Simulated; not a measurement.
The numbers below are computed, except where a source is named.
Valence configurations of the californium ion Cf+ (all share [Rn]). Level of theory: Dirac Kohn-Sham, PBE, spin-unpolarised, spherical densities, finite nucleus; open shells fill j = l - 1/2 first; Fermi nuclear charge, rms radius 5.84 fm (estimated from 0.836 A^(1/3) + 0.57 fm) (a radial shooting solver on a logarithmic mesh with Libxc functionals). Energies are relative to 5f10 7s1; eigenvalues in eV.

valence           E (eV)  e(5f5/2)  e(5f7/2)  e(6d3/2)  e(7p1/2)  e(7s1/2)
5f10 7s1           0.000   -11.274    -9.664         -         -    -9.334
5f9.5 7s1.5        0.631   -13.931   -12.270         -         -   -10.046
5f11               1.325    -6.697    -5.190         -         -         -
5f10 7s0.5 7p0.5   1.712   -11.840   -10.229         -    -6.233    -9.678
5f10 7p1           3.444   -12.397   -10.784         -    -6.532         -
5f9 6d1 7s1        4.131   -15.213   -13.508    -8.052         -   -10.070
5f9.5 7s0.5 7p1    4.300   -15.035   -13.371         -    -6.984   -10.691
5f9 7s1 7p1        6.151   -17.836   -16.120         -    -7.434   -11.371
5f8 6d1 7s2        9.694   -20.975   -19.168   -10.275         -   -11.385
5f8 6d2 7s1       10.982   -19.293   -17.492    -9.215         -   -10.672

NIST lists [Rn] 5f10 7s1 as the ground configuration; this level of theory agrees among the configurations tried. The energies are those of spherical spin-averaged densities, not of single terms.

Time and hardware: 10 timed runs behind this needed 0.19 to 0.22 s of wall time each (median 0.21 s), on one thread (processor not recorded).
